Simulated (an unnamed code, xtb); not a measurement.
**Two structures of AlGaH2O**

Structure a: a singlet given by its coordinates. Structure b: `[Al][O][GaH2]`, a singlet. Both are isolated molecules in the gas phase, relaxed with PBE0-D4/def2-TZVP; the shapes shown needn't be the lowest conformers.

a (Å):

```tsv
atom	x (Å)	y (Å)	z (Å)
Al	-1.7020	0.4720	-1.5040
Ga	-1.3701	-2.1070	-0.9016
O	-3.0029	-0.6832	-1.0214
H	-3.9536	-0.6377	-0.8951
H	-2.4171	1.8999	-1.7606
```

Close contacts (Å): Al1–Ga2 2.67, Al1–O3 1.81, Ga2–O3 2.17, Al1–H5 1.62, O3–H4 0.96.

b (Å):

```yaml
atoms:
  - { symbol: Al, position_ang: [-4.1655, -1.2081, -3.0952] }
  - { symbol: Ga, position_ang: [-2.0313, 0.0767, -0.6850] }
  - { symbol: O, position_ang: [-3.1264, -0.5817, -1.9212] }
  - { symbol: H, position_ang: [-2.6443, 0.3004, 0.7349] }
  - { symbol: H, position_ang: [-0.5653, 0.3664, -1.1417] }
```

Runs give these differences E(b) − E(a): GFN2-xTB −0.289 eV; HF/STO-3G −2.750 eV (at GFN2-xTB geometries); r2SCAN-D4/def2-SVP −0.860 eV (at GFN2-xTB geometries).

Question: Estimate E(b) − E(a) at the level CCSD(T)/def2-TZVPP.

Answer: Calculated at CCSD(T)/def2-TZVPP: E(b) − E(a) = −1.129 eV, so structure b lies lower.

How the difference moves with the method:

```csv
level,geometry,E(b) − E(a) (eV),departure from the last row (eV),"job, with rough time for the two"
GFN2-xTB,GFN2-xTB,−0.289,+0.839,optimisation
HF/STO-3G,GFN2-xTB,−2.750,−1.621,"single point, 2.6 s"
r2SCAN-D4/def2-SVP,GFN2-xTB,−0.860,+0.268,"single point, 4.1 s"
PBE0-D4/def2-TZVP,PBE0-D4/def2-TZVP,−0.875,+0.254,"optimisation, 55 s"
HF/def2-TZVPP,PBE0-D4/def2-TZVP,−1.269,−0.141,part of the CCSD(T) run
MP2/def2-TZVPP,PBE0-D4/def2-TZVP,−1.273,−0.145,part of the CCSD(T) run
CCSD(T)/def2-TZVPP,PBE0-D4/def2-TZVP,−1.129,,"single point, 55 s"
```

The levels shown agree on the order. The largest departure from CCSD(T)/def2-TZVPP is that of HF/STO-3G, 1.621 eV.

With harmonic frequencies from PBE0-D4/def2-TZVP (ideal gas, rigid rotor, one conformer each, 298.15 K, 1 atm): the zero-point term adds −0.074 eV; ΔH is −1.201 and ΔG −1.190 eV.

The correlated steps freeze 15 core orbitals; the filled d shell of Ga is correlated, in a basis made for valence electrons. Run with the unnamed code, xtb 6.7.1; the last row on 2 threads of Intel(R) Xeon(R) Processor @ 2.50GHz (Skylake/Cascade Lake) on a shared host.
